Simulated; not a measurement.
C2H3N2, SMILES `C[N+]C#N` (excited singlet) (charge 1, multiplicity 1). This singlet is an excited state, 0.87 eV above the relaxed triplet at the level B3LYP/cc-pVTZ // B3LYP-D3(BJ)/def2-TZVP.

Cartesian coordinates (Å):
SMILES: C[N+]C#N
```xyz
7

C     -0.8309     0.0960    -0.0032
N      0.4497     0.3193     0.4500
C      1.5109    -0.1954    -0.0213
N      2.5678    -0.6089    -0.3670
H     -1.4335    -0.1454     0.9104
H     -0.9788    -0.5783    -0.8418
H     -1.2853     1.1127    -0.1271
```
Charge +1, spin multiplicity 1.

Frozen-core energies in cc-pVDZ from the program at a geometry from B3LYP-D3(BJ)/def2-TZVP; the HF reference has <S^2> = 0.00 (restricted, and unstable towards unrestricted orbitals) and the T1 diagnostic is 0.029.

```
level  energy (Ha)
-----  -----------
HF      -185.94607
MP2     -186.50114
CCSD    -186.53410
```

Problem. Estimate the energies of CCSD(T), CCSDT and CCSDT(Q), and give each level's difference from CCSDT(Q).

Solution. 
```csv
level,energy (Ha),difference from CCSDT(Q) (mHa)
MP2,-186.50114,66.73
CCSD,-186.53410,33.77
CCSD(T),-186.56314,4.73
CCSDT,-186.56431,3.56
CCSDT(Q),-186.56787,0.00
```
